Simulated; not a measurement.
One change: `B/C=C/B` becomes `B/C=C/O[SiH3]`.

PBE0-D4/def2-TZVP geometries, multiplicity 1. Each molecule was computed in one conformer, which needn't be the lowest.

```tsv
property	`B/C=C/B`
HOMO–LUMO gap (B3LYP/def2-TZVPP) / eV	5.07
HOMO energy (B3LYP/def2-TZVPP) / eV	-8.35
LUMO energy (ωB97M-V/def2-TZVPP) / eV	-1.09
LUMO energy (PBE/def2-TZVPP) / eV	-4.07
size of the dipole moment (ωB97M-V/def2-TZVPP) / D	0.12
LUMO energy (PBE0/def2-TZVPP) / eV	-3.10
```

Give the same properties after the change, and the shifts. (Best estimate.)

Computed: 
| property | `B/C=C/O[SiH3]` | shift |
| --- | --- | --- |
| HOMO–LUMO gap (B3LYP/def2-TZVPP) / eV | 5.56 | 0.49 |
| HOMO energy (B3LYP/def2-TZVPP) / eV | -7.34 | 1.01 |
| LUMO energy (ωB97M-V/def2-TZVPP) / eV | 0.40 | 1.49 |
| LUMO energy (PBE/def2-TZVPP) / eV | -2.52 | 1.55 |
| size of the dipole moment (ωB97M-V/def2-TZVPP) / D | 2.75 | 2.63 |
| LUMO energy (PBE0/def2-TZVPP) / eV | -1.57 | 1.53 |

With PBE0 the HOMO rises by 1.01 eV and the LUMO rises by 1.53 eV, so the gap widens by about 0.52 eV. PBE moves the HOMO by 0.99 eV and ωB97M-V by 1.03 eV. Dipoles are sizes alone; their direction can turn.

B3LYP here is the variant with VWN-RPA as its local correlation; programs differ in this.

Positive LUMOs are unbound, so they and the gaps depend on the basis.

Wall-clock times of runs on species here (10 to 12 atoms): PBE0-D4/def2-TZVPP single point (2 runs), 2.6 to 2.9 s each on 2 to 4 threads; B97M-V/def2-TZVPP single point, 9.5 s on 2 threads; PBE0-D4/def2-TZVP relaxation (2 runs), 26 to 61 s each on 2 to 4 threads; PBE0-D4/def2-TZVP vibrational analysis, 2 min on 2 threads. The processor was Arm Neoverse V1. The hosts were shared, so the times are rough. The program was a development build.
